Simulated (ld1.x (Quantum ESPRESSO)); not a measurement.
xenon TM: all-electron and pseudo phase curves

```
Element                 : Xe
Generator               : ld1.x (Quantum ESPRESSO) 7.5
Type                    : norm-conserving Troullier–Martins (Kleinman–Bylander form)
Functional              : LDA (PZ)
Relativity              : scalar-relativistic
Frozen core             : [Ar] 3d10 4s2
Valence charge          : 24
Reference configuration : 4p6 4d10 5s2 5p5.5 (charge +0.5)
Partial waves           : 5s (bound): rc 1.60 bohr; 4d (bound): rc 1.25 bohr; 4p (bound): rc 1.15 bohr
Local potential         : the p channel
Core correction         : none
```

Occupied shells without a wave of their own: 5p. They enter only through the test configuration that unscreens the potential.

The phase is arctan(r·u′/u) with u = r·R(r), unwrapped; energies in Ry, scanned from -13 to 5 Ry. A pole is an energy at which the radial function vanishes at the test radius. The pseudo phase is shifted by a multiple of π to meet the all-electron one at the reference energy, and phase errors are pseudo minus all-electron; the curves can meet again beyond the range given. Levels narrower than the energy grid can be missing from the lists of poles.

**Question.** For each channel, where are the poles, and over which energies does the pseudopotential scatter like the atom?

**Answer.**

| channel | radius (bohr) | reference energy (Ry) | poles, all-electron | poles, pseudo | unbroken range about the reference energy with phases within 0.05 rad | phase error 1 Ry above the reference energy (rad) |
| --- | --- | --- | --- | --- | --- | --- |
| s | 1.74 | -1.80 | 3.62 | -9.10, 3.16 | above -8.9 | -0.003 |
| p | 1.74 | -10.72 | -10.61 | -10.61 | below -2.0 | -0.000 |
| d | 1.74 | -4.73 | -4.36 | -4.36 | below 1.7 | -0.001 |

Note: ghost state, extra bound levels that the all-electron valence spectrum of the same l lacks: s at -124.3 eV. A true bound ghost makes a file unfit for plane-wave use. The potential misses its own reference levels by up to 0.9 eV.

Phases in the d channel:

```csv
E (Ry),all-electron,pseudo
-13.00,1.400,1.400
-12.04,1.391,1.391
-11.08,1.382,1.382
-10.12,1.370,1.370
-9.16,1.355,1.354
-8.20,1.334,1.334
-7.24,1.302,1.302
-6.28,1.236,1.236
-5.32,0.883,0.881
-4.36,-1.573,-1.573
-3.40,-1.742,-1.743
-2.44,-1.812,-1.813
-1.48,-1.875,-1.878
-0.52,-1.955,-1.960
0.44,-2.079,-2.091
1.40,-2.317,-2.351
2.36,-2.861,-2.957
3.32,-3.709,-3.810
4.28,-4.199,-4.251
```

Timing: the run behind this took 7.4 s of wall time on one thread (processor not recorded).
